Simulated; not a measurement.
Method: frozen-core CCSD(T)/cc-pVTZ // B3LYP-D3(BJ)/def2-TZVP.

Input:
```yaml
crystal:
  periodic: [false, false, false]
  atoms:
    - { symbol: O, position_ang: [2.070678, -0.25267, 0.432934] }
    - { symbol: C, position_ang: [0.961938, -0.162505, 0.069821] }
    - { symbol: C, position_ang: [-0.086559, 0.762358, -0.403459] }
    - { symbol: C, position_ang: [-0.882806, -0.314575, -0.488071] }
    - { symbol: O, position_ang: [-0.022837, -1.305305, -0.063826] }
    - { symbol: H, position_ang: [-0.14279, 1.818744, -0.584815] }
    - { symbol: H, position_ang: [-1.897631, -0.546048, -0.772252] }
basis:
  gaussian: { orbitals: cc-pVTZ }
correlation:
  method: ccsd_t
```

Output:

```
WARN dft: RAYON_NUM_THREADS=2 ignored (pool sized by the plan → 2); use --threads N
Functional definition: HF
1061 factors; integrals over basis functions are off by at most 1.1e-3 eV
mean field evaluation 1: about -7193.8920 eV, gradient 4.2e1 eV
mean field evaluation 2: about -7194.2362 eV, gradient 4.2e1 eV
mean field evaluation 4: about -7197.8224 eV, gradient 4.8e0 eV
mean field evaluation 8: about -7197.9061 eV, gradient 5.7e-1 eV
mean field evaluation 16: about -7197.9089 eV, gradient 5.8e-6 eV
mean field -7197.90885726 eV, -264.5182715866 hartree, gradient 5.8e-6 eV, S^2 0.000000; 0 other end points of the search recorded, 0 dependent functions left out
5 core orbitals not correlated
reference -7197.90885726 eV, -264.5182715866 hartree; 13, 13 occupied and 160, 160 virtual orbitals, 1061 factors
second order -25.08975975 eV of doubles, -0.00000000 eV of singles
cycle   1  -24.34075248 eV  change    7.5e-1 eV  update   1.3e-1
cycle   2  -25.06267129 eV  change   -7.2e-1 eV  update   4.6e-2
cycle   3  -25.24809980 eV  change   -1.9e-1 eV  update   2.3e-2
cycle   4  -25.22668623 eV  change    2.1e-2 eV  update   6.8e-3
cycle   5  -25.22279455 eV  change    3.9e-3 eV  update   3.2e-3
cycle   6  -25.22551888 eV  change   -2.7e-3 eV  update   1.0e-3
cycle   7  -25.22521497 eV  change    3.0e-4 eV  update   4.9e-4
cycle   8  -25.22486286 eV  change    3.5e-4 eV  update   1.8e-4
cycle   9  -25.22500073 eV  change   -1.4e-4 eV  update   9.8e-5
cycle  10  -25.22502329 eV  change   -2.3e-5 eV  update   5.1e-5
cycle  11  -25.22499330 eV  change    3.0e-5 eV  update   2.7e-5
perturbative correction -1.26564744 eV, -0.0465116854 hartree
Total energy: -7224.39949800 eV, -265.4917846778 hartree
```

Cost: very roughly 100 core-seconds.
